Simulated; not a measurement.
Reaction (atomization): `C[O][GaH][OH]` → C• + Ga• + 5 H• + 2 O•

Gas-phase electronic energies from the program, PBE0-D4/def2-TZVP geometries. CCSD(T)/CBS is the MP2 limit (def2-TZVPP, def2-QZVPP) plus CCSD(T) − MP2 in def2-TZVPP, frozen cores. This one scheme is used for every species, atoms too. Functionals use def2-TZVPP. HSE06 is defined as in plane-wave codes. No spin–orbit coupling; open shells (•) take unrestricted orbitals. Spin–orbit coupling would lower the free atoms: a little for C, O; clearly for Ga. Bonds to Ga are less sure, by a few kJ/mol each and by 10 to 20 or more in all where they break to atoms, as the def2 sets lack core-valence functions. Scalar relativity is left out up to krypton. Each species was taken in one conformer, which may not be the lowest.

(1) What is ΔE at CCSD(T)/CBS? (Estimate.)

(2) What do these levels give: B97M-V, r2SCANh-D4, HSE06-D4, BHLYP-D4, CAM-B3LYP-D4, revPBE, BLYP, r2SCAN, BHLYP, HF/def2-SVP, MP2/def2-SVP, SCS-MP2/def2-QZVPP? (An estimate is asked.)

Largest T1 diagnostic among the species: 0.015.

Answers

(1) The program gave: +751.1 kcal/mol.

(2) Computed: B97M-V 745.6, r2SCANh-D4 741.7, HSE06-D4 740.0, BHLYP-D4 714.8, CAM-B3LYP-D4 748.7, revPBE 725.2, BLYP 735.2, r2SCAN 747.8, BHLYP 710.4, HF/def2-SVP 525.5, MP2/def2-SVP 718.6, SCS-MP2/def2-QZVPP 756.1 kcal/mol.

From r2SCAN to r2SCAN0 (25 % exact exchange), in def2-TZVPP and without D4, ΔE moves by −16.8 kcal/mol: exact exchange takes away binding that semilocal exchange gives to molecules. In def2-TZVPP, CCSD(T) changes the Hartree–Fock value by +210.6 kcal/mol (the triples alone add +11.9 kcal/mol) and MP2 changes it by +226.8 kcal/mol; breaking electron pairs costs correlation energy, which Hartree–Fock lacks.

For atomizations the MP2-based limit and the directly extrapolated one differ by several kJ/mol either way, and by 10 to 25 for some Ge, Se and Sn compounds, so smaller differences from it don't rank the levels.

Wall times of runs on species here (9 atoms): PBE0-D4/def2-TZVPP single point, 3 s on 2 threads; CAM-B3LYP-D4/def2-TZVPP single point, 3.7 s on 2 threads; r2SCANh-D4/def2-TZVPP single point, 5.5 s on 2 threads; CCSD(T)/def2-TZVPP single point, 7.5 s on one NVIDIA H100 GPU, with 2 threads; CCSD(T)/def2-QZVPP single point, 30 s on one NVIDIA H100 GPU, with 2 threads; PBE0-D4/def2-TZVP vibrational analysis, 2.4 min on one NVIDIA H100 GPU, with 2 threads. The processor was AMD EPYC 7R13. The hosts and some GPUs were shared, so the times are rough. The program was a development build.
